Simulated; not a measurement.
Results of a calculation; reference values are marked as such.
Species: Pu67+. Configuration: [Ar] 3d9.

Code: a radial shooting solver on a logarithmic mesh with Libxc functionals. Model: scalar-relativistic Kohn-Sham, LDA (Slater exchange, VWN5 correlation), spin-polarised, spherical densities, finite nucleus; open shells are filled with parallel spins first (spin-orbit coupling, left out, can overturn this in heavy ions); Fermi nuclear charge, rms radius 5.8948 fm.

Energy parts (eV):
| part | energy |
|---|---|
| total | -688042.74 |
| kinetic | 833083.56 |
| electron-nucleus | -1609081.19 |
| Hartree | 96148.69 |
| exchange-correlation | -8193.80 |

Orbitals (lengths in bohr, moments of r in powers of bohr; <r^-3> diverges for s and p1/2):
| orbital | occ. | eigenvalue (eV) | <r^-3> |
|---|---|---|---|
| 1s up | 1 | -126650.1 | - |
| 1s down | 1 | -126649.9 | - |
| 2s up | 1 | -27481.91 | - |
| 2s down | 1 | -27476.53 | - |
| 2p up | 3 | -23472.03 | 52400 |
| 2p down | 3 | -23467.29 | 52420 |
| 3s up | 1 | -10026.59 | - |
| 3s down | 1 | -10020.12 | - |
| 3p up | 3 | -8899.825 | 13660 |
| 3p down | 3 | -8893.589 | 13650 |
| 3d up | 5 | -8013.922 | 1506 |
| 3d down | 4 | -8006.342 | 1505 |

The highest occupied level is 3d down at -8006.3 eV. For comparison, the ionisation energy in NIST's Atomic Spectra Database is 7990 eV (theoretical). In exact Kohn-Sham theory the highest level is minus the ionisation energy; the functional's error, spin-orbit coupling or QED terms that a run lacks, the filling of open shells and the uncertainty of a tabulated value can all part the two. The electron density at the nucleus is 7.924e+06 e/bohr^3 (large components only). The spin density at the nucleus is -72.9 e/bohr^3 (1s -18.0, 2s -149.5, 3s 94.6). Summed over all electrons, <r^2> = 0.3894 bohr^2, which gives a Langevin (diamagnetic) susceptibility term of -0.308 x 10^-6 cm^3/mol.

The run behind this needed 0.15 s of wall time on one thread (processor not recorded).
